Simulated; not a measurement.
System: sum formula LiNH3F, net charge 0, singlet state. SMILES: [F][Li]<-[NH3]

Atoms: N1, H2, H3, H4, Li5, F6. Bonds: N1-H2, N1-H3, N1-H4, N1-Li5, Li5-F6.

Optimised bond lengths (Å) and angles (degrees) at several levels: SVWN5/def2-TZVP with the program; PBE/def2-TZVP with the program; B3LYP-D3(BJ)/def2-TZVP with the program.

| coordinate | SVWN5/def2-TZVP | PBE/def2-TZVP | B3LYP-D3(BJ)/def2-TZVP |
|---|---|---|---|
| N1-H2 | 1.025 | 1.024 | 1.016 |
| N1-Li5 | 2.018 | 2.060 | 2.049 |
| Li5-F6 | 1.579 | 1.602 | 1.591 |
| H2-N1-H3 | 106.8 | 106.1 | 106.7 |
| H2-N1-Li5 | 112.1 | 112.7 | 112.2 |
